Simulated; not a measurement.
Results of a calculation; reference values are marked as such.
Species: the curium ion Cm8+. Configuration: [Hg] 5f5 6p3.

Level of theory: scalar-relativistic Kohn-Sham, BLYP, spin-polarised, spherical densities, finite nucleus; open shells are filled with parallel spins first (spin-orbit coupling, left out, can overturn this in heavy ions); Fermi nuclear charge, rms radius 5.8153 fm (a radial shooting solver on a logarithmic mesh with Libxc functionals).

Energy parts (eV):
| part | energy |
|---|---|
| total | -848593.87 |
| kinetic | 1015539.36 |
| electron-nucleus | -2154139.05 |
| Hartree | 303812.07 |
| exchange-correlation | -13806.25 |

Orbitals (lengths in bohr, moments of r in powers of bohr; r(90%) holds 90 % of the orbital's charge):
| orbital | occ. | eigenvalue (eV) | <1/r> | <r> | r(90%) |
|---|---|---|---|---|---|
| 1s up | 1 | -128823.8 | 132.6 | 0.01280 | 0.0238 |
| 1s down | 1 | -128823.6 | 132.6 | 0.01280 | 0.0238 |
| 2s up | 1 | -24582.83 | 31.29 | 0.05371 | 0.0841 |
| 2s down | 1 | -24582.71 | 31.29 | 0.05371 | 0.0841 |
| 2p up | 3 | -20139.27 | 25.51 | 0.05064 | 0.0830 |
| 2p down | 3 | -20139.11 | 25.51 | 0.05064 | 0.0830 |
| 3s up | 1 | -6377.637 | 11.49 | 0.1387 | 0.204 |
| 3s down | 1 | -6376.780 | 11.49 | 0.1387 | 0.204 |
| 3p up | 3 | -5156.136 | 9.880 | 0.1439 | 0.215 |
| 3p down | 3 | -5155.231 | 9.880 | 0.1439 | 0.215 |
| 3d up | 5 | -4161.780 | 9.118 | 0.1312 | 0.203 |
| 3d down | 5 | -4161.047 | 9.119 | 0.1312 | 0.203 |
| 4s up | 1 | -1749.292 | 5.031 | 0.2989 | 0.427 |
| 4s down | 1 | -1748.631 | 5.030 | 0.2989 | 0.427 |
| 4p up | 3 | -1350.676 | 4.377 | 0.3237 | 0.467 |
| 4p down | 3 | -1350.086 | 4.377 | 0.3237 | 0.467 |
| 4d up | 5 | -972.5954 | 3.953 | 0.3350 | 0.495 |
| 4d down | 5 | -971.9437 | 3.953 | 0.3350 | 0.494 |
| 4f up | 7 | -580.8564 | 3.615 | 0.3273 | 0.504 |
| 4f down | 7 | -579.9359 | 3.615 | 0.3272 | 0.504 |
| 5s up | 1 | -483.6762 | 2.305 | 0.6127 | 0.863 |
| 5s down | 1 | -480.8899 | 2.312 | 0.6114 | 0.861 |
| 5p up | 3 | -357.4102 | 1.979 | 0.6904 | 0.980 |
| 5p down | 3 | -353.9840 | 1.987 | 0.6883 | 0.976 |
| 5d up | 5 | -230.2088 | 1.666 | 0.7963 | 1.15 |
| 5d down | 5 | -226.0932 | 1.676 | 0.7924 | 1.15 |
| 6s up | 1 | -158.0447 | 1.053 | 1.265 | 1.77 |
| 6s down | 1 | -152.5395 | 1.050 | 1.270 | 1.78 |
| 6p up | 3 | -122.4107 | 0.8876 | 1.472 | 2.06 |
| 6p down | 0 | -117.4084 | 0.8742 | 1.492 | 2.10 |
| 5f up | 5 | -111.6280 | 1.224 | 1.051 | 1.59 |
| 5f down | 0 | -106.6580 | 1.231 | 1.050 | 1.60 |

The highest occupied level is 5f up at -111.63 eV. The configuration is held as typed, so some empty levels lie below it. The electron density at the nucleus is 9.656e+06 e/bohr^3 (large components only). Spin moment in Bohr magnetons: 8. The spin density at the nucleus is -66.82 e/bohr^3 (1s -8.30, 2s -0.05, 3s -17.76, 4s 21.47, 5s -72.98, 6s 10.80). For comparison, the ionisation energy in NIST's Atomic Spectra Database is 128 eV (theoretical). In exact Kohn-Sham theory the highest level is minus the ionisation energy, but local and semilocal functionals leave it too shallow, through self-interaction and a potential that decays too fast; potentials with the right tail come closer. Summed over all electrons, <r^2> = 32.72 bohr^2, which gives a Langevin (diamagnetic) susceptibility term of -25.9 x 10^-6 cm^3/mol.

Time and hardware: the calculation behind this took 0.35 s of wall time on one thread (processor not recorded).
